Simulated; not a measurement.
Question: All-electron atom: No4+ in [Rn] 5f12 (the NIST ground configuration). All-electron calculation, scalar-relativistic Kohn-Sham, BP86, spin-polarised, spherical densities, point nucleus; open shells are filled with parallel spins first (spin-orbit coupling, left out, can overturn this in heavy ions). Program: a radial shooting solver on a logarithmic mesh with Libxc functionals. Some entries of the table are withheld. Estimate them.

orbital,occ.,eigenvalue (hartree),<1/r> (bohr^-1)
1s down,1,-5532.240,151.4
1s up,1,-5532.240,151.4
2s up,1,-1079.264,35.68
2s down,1,-1079.264,35.68
2p up,3,-856.5004,27.63
2p down,3,-856.4999,27.63
3s up,1,-282.3874,12.96
3s down,1,-282.3752,12.96
3p up,3,-222.0605,10.75
3p down,3,-222.0474,10.75
3d up,5,-178.5529,9.832
3d down,5,-178.5425,9.832
4s up,1,-77.34532,5.675
4s down,1,-77.33760,5.674
4p up,3,-57.76664,4.814
4p down,3,-57.76036,4.814
4d up,5,-41.18561,4.337
4d down,5,-41.17852,4.337
4f up,7,-24.64067,3.996
4f down,7,-24.62922,3.996
5s up,1,-19.31134,2.637
5s down,1,-19.27683,2.639
5p up,3,-13.00165,2.220
5p down,3,-12.95811,2.222
5d up,5,-7.25857,1.872
5d down,5,-7.20978,1.873
6s up,1,-4.09720,1.137
6s down,1,-4.05878,1.133
6p up,3,-2.57353,(1)
6p down,3,-2.54728,(2)
5f up,7,-2.00827,1.353
5f down,5,-1.96216,1.348

Answer: 
(1) 6p up <1/r> (bohr^-1): 0.8863
(2) 6p down <1/r> (bohr^-1): 0.8816

Cost: the calculation behind this needed 0.5 s on one thread (processor not recorded).
